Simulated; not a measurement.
Harmonic frequencies (cm⁻¹) at PBE0-D4/def2-TZVP from the program: 116, 156, 191, 250, 277, 456, 584, 626, 700, 801, 911, 930, 942, 1017, 1082, 1298, 2145, 2229, 2238, 2248, 3094.

Question: Which molecule is it?
A. `BSBC`
B. `BC(=C)C`
C. `CC1B[SiH2]O1`
D. `FC([SiH3])[TeH]`

Answer: D.

Wall times of runs on species here: PBE0-D4/def2-TZVP vibrational analysis (4 runs), 72 s to 3.8 min each. They ran on 2 to 4 threads of various AMD EPYC, Arm Neoverse and Intel Xeon processors (where recorded). Some shared hosts; development build.
